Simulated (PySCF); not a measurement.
Geometry:
```
atom   x (Å)   y (Å)   z (Å)
  B1   0.804   1.360  -0.003
  H2   1.280   1.757  -1.043
  H3   0.917   1.979   1.031
  N4   0.106   0.157   0.004
  C5  -0.499  -0.401   1.191
  C6  -0.085  -0.652  -1.177
  H7  -1.588  -0.528   1.061
  H8  -0.325   0.261   2.049
  H9  -0.078  -1.396   1.423
 H10   0.402  -0.181  -2.039
 H11   0.340  -1.663  -1.041
 H12  -1.159  -0.776  -1.405
```

Geometry: PBE0-D3(BJ)/def2-SVP; GIAO shifts from PySCF, gas phase, non-relativistic, averaged over equivalent atoms.

At wB97X-D/pcSseg-1 (108 basis functions, 6.6 s wall time on 1 thread of an Arm Neoverse V1, shared host):
| atoms | δ (ppm) |
| --- | --- |
| B1 | 38.9 |
| H2/H3 | 4.57 |
| H7/H8/H9/H10/H11/H12 | 2.91 |
| N4 | 135.6 |
| C5/C6 | 46.0 |

Referencing at the same level of theory: ¹¹B (101.61 ppm) vs BF3·OEt2; ¹H (31.38 ppm), ¹³C (184.54 ppm) vs TMS; ¹⁵N (263.98 ppm) against NH3.

Task: Estimate the result of repeating the calculation with PBE0/pcSseg-1.

Result: 
```
               atoms  δ at PBE0/pcSseg-1  change
                  B1                39.0    +0.1
               H2/H3                4.64   +0.07
H7/H8/H9/H10/H11/H12                2.95   +0.04
                  N4               144.5    +8.9
               C5/C6                46.2    +0.2
```

References, each an isolated molecule treated in the same way: ¹¹B (σ = 100.73 ppm) against BF3·OEt2; TMS for ¹H (σ = 31.27 ppm) and ¹³C (σ = 184.41 ppm); ¹⁵N (σ = 265.67 ppm) vs NH3.

The largest change is at N4 (nitrogen bonded to 2 C, B). Cost: 108 basis functions, 9.4 s wall time on 1 thread of an Arm Neoverse V1, shared host.

Experimental scales use liquid or dissolved standards, which lie at an offset from isolated NH3 (liquid NH3: subtract about 20 ppm).
